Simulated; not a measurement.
Results of a calculation; reference values are marked as such.
Species: the lutetium ion Lu2+. Configuration: [Xe] 4f14 6s1 (the NIST ground configuration). Level of theory: scalar-relativistic Kohn-Sham, PBE, spin-polarised, spherical densities, point nucleus; open shells are filled with parallel spins first (spin-orbit coupling, left out, can overturn this in heavy ions) (a radial shooting solver on a logarithmic mesh with Libxc functionals).

Unscreened Slater integrals over Kohn-Sham orbitals (cm^-1). They are taken over the spin-up orbitals.

F0(6s,6s): 64765
F0(6s,4f): 84299
G3(6s,4f): 3213.5
F0(6s,5p): 79617
G1(6s,5p): 7015.5
F0(6s,5s): 81131
G0(6s,5s): 3720.8
F0(4f,4f): 285810
F2(4f,4f): 133790
F4(4f,4f): 83555
F6(4f,4f): 60006
F0(4f,5p): 173200
F2(4f,5p): 57243
G2(4f,5p): 29293
G4(4f,5p): 22540
F0(4f,5s): 197330
G3(4f,5s): 35390
F0(5p,5p): 143220
F2(5p,5p): 76962
F0(5p,5s): 154260
G1(5p,5s): 102280
F0(5s,5s): 169040

Run time: the calculation behind this took 0.34 s of wall time on one thread (processor not recorded).
